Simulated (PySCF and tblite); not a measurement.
Computed ¹H and ¹³C shifts (ppm) of 4 molecules with 7 carbons each, averaged over conformers at 298.15 K: GIAO PBE0/pcSseg-1 on GFN2-xTB geometries, unscaled, against TMS (¹H), TMS (¹³C) at the same level; H on other atoms than carbon is left out (PySCF, tblite).

P. ¹H: 2.44 (1H), 2.28 (1H), 2.25 (1H), 2.13 (1H), 1.76 (1H), 1.70 (1H), 1.56 (1H), 1.31 (1H) ¹³C: 134.2 (1C), 98.5 (1C), 54.3 (1C), 44.6 (1C), 30.9 (1C), 28.2 (1C), 27.8 (1C)
Q. ¹H: 3.14 (1H), 3.06 (1H), 2.01 (1H), 1.99 (1H), 1.89 (1H), 1.77 (1H), 1.57 (1H), 1.48 (1H) ¹³C: 122.4 (1C), 86.5 (1C), 52.9 (1C), 52.2 (1C), 36.9 (1C), 28.3 (1C), 17.8 (1C)
R. ¹H: 6.21 (1H), 5.39 (1H), 5.23 (2H), 2.40 (2H), 2.14 (2H) ¹³C: 168.6 (1C), 147.7 (1C), 123.2 (1C), 107.1 (1C), 87.7 (1C), 25.4 (1C), 24.9 (1C)
S. ¹H: 7.70 (1H), 7.60 (1H), 7.57 (1H), 7.21 (1H), 4.20 (2H) ¹³C: 173.5 (1C), 152.2 (1C), 135.4 (1C), 127.5 (1C), 119.7 (1C), 119.5 (1C), 51.6 (1C)

The molecules:
1. C₇H₈F₂, SMILES FCC1=CC(F)=CCC1
2. C₇H₈F₄, SMILES FC(F)(F)[C@H]1[C@H]2CC[C@]1(F)C2
3. C7H8FN, SMILES NCc1cccc(F)c1
4. C₇H₈FNO, SMILES N#C[C@]1(F)CCC[C@@H]2O[C@@H]21

(1) Which spectrum belongs to which molecule?

Unscaled shifts at such levels can be off by 15 ppm or more for ¹³C and 0.8 ppm for ¹H.

For scale, the study of FCC1=CC(F)=CCC1 took 87 s on 1 thread of Arm Neoverse V1, on a host shared with other jobs (rough), launched as `OMP_NUM_THREADS=1 python ens_run.py task.json out`.

Results:

(1) P is 2; Q is 4; R is 1; S is 3.

Assigned:
1. [F:1][CH2:2][C:3]1=[CH:4][C:5]([F:6])=[CH:7][CH2:8][CH2:9]1: ¹³C: 168.6 (C5), 147.7 (C3), 123.2 (C4), 107.1 (C7), 87.7 (C2), 25.4 (C9), 24.9 (C8) ppm.
2. [F:1][C:2]([F:3])([F:4])[C@H:5]1[C@H:6]2[CH2:7][CH2:8][C@:9]1([F:10])[CH2:11]2: ¹³C: 134.2 (C2), 98.5 (C9), 54.3 (C5), 44.6 (C11), 30.9 (C6), 28.2 (C7), 27.8 (C8) ppm.
3. [NH2:1][CH2:2][c:3]1[cH:4][cH:5][cH:6][c:7]([F:8])[cH:9]1: ¹³C: 173.5 (C7), 152.2 (C3), 135.4 (C5), 127.5 (C4), 119.7 (C9), 119.5 (C6), 51.6 (C2) ppm.
4. [N:1]#[C:2][C@:3]1([F:4])[CH2:5][CH2:6][CH2:7][C@@H:8]2[O:9][C@H:10]12: ¹³C: 122.4 (C2), 86.5 (C3), 52.9 (C10), 52.2 (C8), 36.9 (C5), 28.3 (C7), 17.8 (C6) ppm.
